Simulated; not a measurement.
All-electron atom: Fe in [Ar] 3d6 4s2.

Method: scalar-relativistic Kohn-Sham, TASK exchange with Perdew-Wang LDA correlation, spin-polarised, spherical densities, finite nucleus; open shells are filled with parallel spins first; meta-GGA in the generalised Kohn-Sham scheme; Fermi nuclear charge, rms radius 3.7377 fm; computed with a radial shooting solver on a logarithmic mesh with Libxc functionals.

Energy parts (hartree):
part                       energy
total                 -1272.30435
kinetic                1287.01759
electron-nucleus      -3042.83695
Hartree                 538.93890
exchange-correlation    -55.42389

Orbitals (lengths in bohr, moments of r in powers of bohr; <r^-3> diverges for s and p1/2; r(max) is where P^2 peaks; r(90%) holds 90 % of the orbital's charge):
orbital  occ.  eigenvalue (hartree)  r(90%)  <r^-3>     <r^2>   r(max)
1s down     1             -258.1455   0.105       -  0.004614  0.03828
1s up       1             -258.1440   0.105       -  0.004614  0.03828
2s up       1             -30.56006   0.415       -   0.08453   0.2226
2s down     1             -30.44460   0.413       -   0.08403   0.2223
2p up       3             -26.01424   0.387   480.0   0.06850   0.1799
2p down     3             -25.93084   0.385   482.7   0.06798   0.1796
3s up       1              -3.69903    1.22       -    0.7656   0.7018
3s down     1              -3.48139    1.23       -    0.7717   0.7038
3p up       3              -2.40217    1.33   60.22    0.8724   0.7142
3p down     3              -2.18005    1.33   58.65    0.8820   0.7173
3d up       5              -0.36587    1.89   5.105     1.581   0.7108
4s up       1              -0.23786    4.29       -     9.256    2.342
4s down     1              -0.18773    4.90       -     12.05    2.645
3d down     1              -0.14384    2.31   4.553     2.277   0.7275

The highest occupied level is 3d down at -3.914 eV. Spin moment in Bohr magnetons: 4. The electron density at the nucleus is 1.52e+04 e/bohr^3 (large components only). Summed over all electrons, <r^2> = 38.88 bohr^2, which gives a Langevin (diamagnetic) susceptibility term of -30.8 x 10^-6 cm^3/mol. The density falls to 0.001 e/bohr^3 at r = 4.50 bohr. For comparison, the ionisation energy in NIST's Atomic Spectra Database is 7.902 eV (measured). In exact Kohn-Sham theory the highest level is minus the ionisation energy, but local and semilocal functionals leave it too shallow, through self-interaction and a potential that decays too fast; potentials with the right tail come closer. The spin density at the nucleus is 1.606 e/bohr^3 (1s 0.131, 2s -3.673, 3s 2.174, 4s 2.974).

The calculation behind this took 0.27 s of wall time on one thread (processor not recorded).
